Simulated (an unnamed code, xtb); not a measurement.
**Relative energy of two structures of C2H4BF+**

Structure I is the doublet with the links of `C[CH][B+]F` and structure II is a doublet given by its coordinates. Both are isolated ions in the gas phase, relaxed with B3LYP-D3(BJ)/def2-SVP; the shapes shown needn't be the lowest conformers.

I (Å):

```xyz
8

C    -1.4382   -0.5483    2.4848
C    -1.1609    0.1913    1.2332
B     0.1489    0.4077    0.6223
F     1.2574    0.5968    0.0960
H    -2.1644   -1.3588    2.2676
H    -1.9811    0.1218    3.1832
H    -0.5539   -0.9649    2.9815
H    -2.0138    0.6318    0.6909
```

II (Å):

| atom | x (Å) | y (Å) | z (Å) |
| --- | --- | --- | --- |
| C | -1.8500 | -0.0435 | 1.9591 |
| C | -0.8124 | -0.0307 | 0.9058 |
| B | -0.1210 | -0.2970 | 2.2508 |
| F | 0.6791 | -0.5223 | 3.1906 |
| H | -2.1866 | 0.8901 | 2.4297 |
| H | -2.4158 | -0.9582 | 2.1814 |
| H | -0.5297 | 0.9427 | 0.4707 |
| H | -0.7578 | -0.8960 | 0.2237 |

Close contacts (Å): C1–C2 1.48, C1–B3 1.77, C2–B3 1.54, B3–F4 1.25, C1–H5 1.10, C1–H6 1.10, C2–H7 1.10, C2–H8 1.10.

Quicker runs give these differences E(II) − E(I): GFN2-xTB +10.6 kcal/mol; HF/STO-3G +23.1 kcal/mol (at GFN2-xTB geometries); r2SCAN-D4/def2-SVP +9.5 kcal/mol (at GFN2-xTB geometries).

Estimate E(II) − E(I) at the level CCSD(T)/def2-SVP + ΔMP2/def2-TZVPP.

Calculated at CCSD(T)/def2-SVP + ΔMP2/def2-TZVPP: E(II) − E(I) = +8.3 kcal/mol, so structure I lies lower.

The same difference at several levels:

| level | geometry | E(II) − E(I) (kcal/mol) | departure from the last row (kcal/mol) | job, with rough time for the two |
| --- | --- | --- | --- | --- |
| GFN2-xTB | GFN2-xTB | +10.6 | +2.2 | optimisation |
| HF/STO-3G | GFN2-xTB | +23.1 | +14.8 | single point, 0.92 s |
| r2SCAN-D4/def2-SVP | GFN2-xTB | +9.5 | +1.2 | single point, 13 s |
| B3LYP-D3(BJ)/def2-SVP | B3LYP-D3(BJ)/def2-SVP | +9.9 | +1.6 | optimisation, 5.3 min |
| HF/def2-SVP | B3LYP-D3(BJ)/def2-SVP | +14.5 | +6.2 | part of the CCSD(T) run |
| MP2/def2-SVP | B3LYP-D3(BJ)/def2-SVP | +8.4 | 0.0 | part of the CCSD(T) run |
| CCSD(T)/def2-SVP | B3LYP-D3(BJ)/def2-SVP | +8.8 | +0.4 | single point |
| CCSD(T)/def2-SVP + ΔMP2/def2-TZVPP | B3LYP-D3(BJ)/def2-SVP | +8.3 |  | single point, 75 s |

None of the levels shown reverses the order. The largest departure from CCSD(T)/def2-SVP + ΔMP2/def2-TZVPP is that of HF/STO-3G, 14.8 kcal/mol. The last row adds to CCSD(T) the change of the MP2 difference between the two basis sets, here −0.4 kcal/mol.

With harmonic frequencies from B3LYP-D3(BJ)/def2-SVP (ideal gas, rigid rotor, one conformer each, 200 K, 1 atm): on the last row, ΔE + ΔZPE = +7.8, ΔH = +7.6, ΔG = +7.9 kcal/mol.

Open shells are spin-unrestricted. The correlated steps freeze 4 core orbitals. Programs: unnamed code, xtb 6.7.1; the last row on 1 thread of AMD EPYC (Zen 3) on a shared host.

Wall-clock times with 8 atoms in the input: unnamed code (12 runs), 0.45 s to 4.2 min each. They ran on one thread of AMD EPYC (Zen 3). The machines were shared with other jobs. The unnamed code was a development build.
